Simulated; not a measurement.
The numbers below are computed, except where a source is named.
Species: Lr5+. Configuration: [Hg] 5f13 6p5 (not the ground configuration).

Code: a radial shooting solver on a logarithmic mesh with Libxc functionals. Model: scalar-relativistic Kohn-Sham, PBEsol, spin-polarised, spherical densities, finite nucleus; open shells are filled with parallel spins first (spin-orbit coupling, left out, can overturn this in heavy ions); Fermi nuclear charge, rms radius 5.95 fm (estimated from 0.836 A^(1/3) + 0.57 fm).

Energy parts (eV):
total: -1019812.35
kinetic: 1267537.32
electron-nucleus: -2638985.34
Hartree: 367187.19
exchange-correlation: -15551.52

Orbitals (lengths in bohr, moments of r in powers of bohr; r(90%) holds 90 % of the orbital's charge):
| orbital | occ. | eigenvalue (eV) | r(90%) |
|---|---|---|---|
| 1s up | 1 | -153761.8 | 0.0215 |
| 1s down | 1 | -153761.8 | 0.0215 |
| 2s up | 1 | -30136.30 | 0.0753 |
| 2s down | 1 | -30136.26 | 0.0753 |
| 2p up | 3 | -23888.49 | 0.0761 |
| 2p down | 3 | -23888.43 | 0.0761 |
| 3s up | 1 | -7918.280 | 0.183 |
| 3s down | 1 | -7918.075 | 0.183 |
| 3p up | 3 | -6226.668 | 0.196 |
| 3p down | 3 | -6226.449 | 0.196 |
| 3d up | 5 | -5008.952 | 0.186 |
| 3d down | 5 | -5008.769 | 0.186 |
| 4s up | 1 | -2188.493 | 0.380 |
| 4s down | 1 | -2188.326 | 0.380 |
| 4p up | 3 | -1638.664 | 0.420 |
| 4p down | 3 | -1638.509 | 0.420 |
| 4d up | 5 | -1174.650 | 0.444 |
| 4d down | 5 | -1174.479 | 0.444 |
| 4f up | 7 | -714.4701 | 0.443 |
| 4f down | 7 | -714.2448 | 0.443 |
| 5s up | 1 | -559.0194 | 0.753 |
| 5s down | 1 | -558.4178 | 0.753 |
| 5p up | 3 | -380.7290 | 0.865 |
| 5p down | 3 | -380.0209 | 0.865 |
| 5d up | 5 | -219.2306 | 1.01 |
| 5d down | 5 | -218.4120 | 1.01 |
| 5f up | 7 | -71.6285 | 1.46 |
| 5f down | 6 | -70.6004 | 1.46 |
| 6s up | 1 | -129.6017 | 1.62 |
| 6s down | 1 | -128.3702 | 1.62 |
| 6p up | 3 | -85.9728 | 2.01 |
| 6p down | 2 | -84.7524 | 2.02 |

The highest occupied level is 5f down at -70.600 eV. The density falls to 0.001 e/bohr^3 at r = 2.95 bohr. The electron density at the nucleus is 1.779e+07 e/bohr^3 (large components only). Spin moment in Bohr magnetons: 2. The spin density at the nucleus is -32.95 e/bohr^3 (1s -4.34, 2s 0.25, 3s -5.58, 4s 6.48, 5s -18.33, 6s -11.43). Summed over all electrons, <r^2> = 39.86 bohr^2, which gives a Langevin (diamagnetic) susceptibility term of -31.6 x 10^-6 cm^3/mol.

The calculation behind this took 0.94 s on one thread (processor not recorded).
